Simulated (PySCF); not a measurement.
Match the calculated data to a structure.

All candidates are CH9ClSi3.

| technique | computed result |
| --- | --- |
| NMR, other nuclei | isotropic shieldings of nuclei other than C and H, by class: 415 (1 Si), 465 (1 Si), 481 (1 Si), 906 (1 Cl) ppm [GIAO PBE0/pcSseg-1] |
| Rotational structure | rotational constants A, B, C: 2.136, 1.165, 0.880 GHz [GFN2-xTB] |
| 13C NMR | chemical shifts (computed TMS as zero) by class: 31.2 (1 C) ppm [GIAO PBE0/pcSseg-1] |
| UV, first state | lowest singlet excitation: 6.11 eV (203 nm, f = 0.007) [TDDFT B3LYP/def2-SVPD] |
| Dipole | 1.44 D [B3LYP/def2-SVPD] |
| Polarisability | 114.4 au [B3LYP/def2-SVPD] |

The electronic properties come from PySCF, for the isolated species, density fitting. Levels stand in brackets. Isolated species at its GFN2-xTB geometry (one conformer only). NMR values are class means; diastereotopic atoms form classes of their own.

Task: Which candidate is it?
A. `[SiH3]C([SiH3])[SiH2]Cl`
B. `[SiH3][SiH2][SiH2]CCl`
C. `C[SiH2][Si@H]([SiH3])Cl`
D. `[SiH3]C([SiH3])([SiH3])Cl`
E. `C[SiH2][SiH2][SiH2]Cl`

Result: B. It is `[SiH3][SiH2][SiH2]CCl`. Numbering: `[SiH3:1][SiH2:2][SiH2:3][CH2:4][Cl:5]`. Its formula, CH9ClSi3, gives 0 degrees of unsaturation, so no ring and no π bond. The one carbon: sp3 C–Cl carbon [C4] (31.2 ppm). The other shieldings belong to: 415 ppm, SiH2 silicon [Si3]; 465 ppm, SiH3 silicon [Si1]; 481 ppm, SiH2 silicon [Si2]; 906 ppm, alkyl chlorine [Cl5]. S1 is mainly HOMO→LUMO (weight 0.96); the largest Löwdin shares of the orbital it empties are 0.56 on the alkyl chlorine, 0.21 on the sp3 C–Cl carbon and 0.12 on an SiH2 silicon, of the orbital it fills 0.25 on an SiH2 silicon, 0.19 on an SiH2 silicon, 0.16 on the SiH3 silicon and 0.09 on an Si–H hydrogen. The optimised geometry has point group C1 and is an asymmetric top.

The others, at the same levels:
- `[SiH3]C([SiH3])[SiH2]Cl` fails: its computed 13C shifts are -10.2 (1 C) ppm, lowest singlet excitation is 7.03 eV (176 nm, f = 0.015) (against 6.11 eV) and static isotropic polarisability is 105.8 au (against 114.4 au).
- `C[SiH2][SiH2][SiH2]Cl` fails: its computed 13C shifts are -8.4 (1 C) ppm, static isotropic polarisability is 112.9 au (against 114.4 au) and rotational constant A is 2.413 GHz (against 2.136 GHz).
- `C[SiH2][Si@H]([SiH3])Cl` fails: its computed 13C shifts are -10.2 (1 C) ppm, lowest singlet excitation is 5.39 eV (230 nm, f = 0.004) (against 6.11 eV) and rotational constant A is 1.944 GHz (against 2.136 GHz).
- `[SiH3]C([SiH3])([SiH3])Cl` fails: its computed 13C shifts are 20.9 (1 C) ppm and static isotropic polarisability is 107.1 au (against 114.4 au).

Each candidate is one conformer, not necessarily the lowest. The conformers computed, where there is a choice (atom-mapped SMILES and torsion angles):
- `[SiH3:1][SiH2:2][SiH2:3][CH2:4][Cl:5]`: Si1–Si2–Si3–C4 32°, Si2–Si3–C4–Cl5 54°
- `[SiH3:1][CH:2]([SiH3:3])[SiH2:4][Cl:5]`: Si1–C2–Si4–Cl5 60°
- `[CH3:1][SiH2:2][SiH2:3][SiH2:4][Cl:5]`: C1–Si2–Si3–Si4 30°, Si2–Si3–Si4–Cl5 42°
- `[CH3:1][SiH2:2][Si@H:3]([SiH3:4])[Cl:5]`: C1–Si2–Si3–Si4 -70°

Wall-clock times with 14 atoms in the input: PBE0/pcSseg-1 NMR shielding (5 runs), 34 to 45 s each; TDDFT B3LYP/def2-SVPD (5 runs), 43 to 55 s each. They ran on one thread of Arm Neoverse N1 (where recorded). This isn't a like-for-like benchmark. Some hosts were shared with other jobs, which can slow a run.
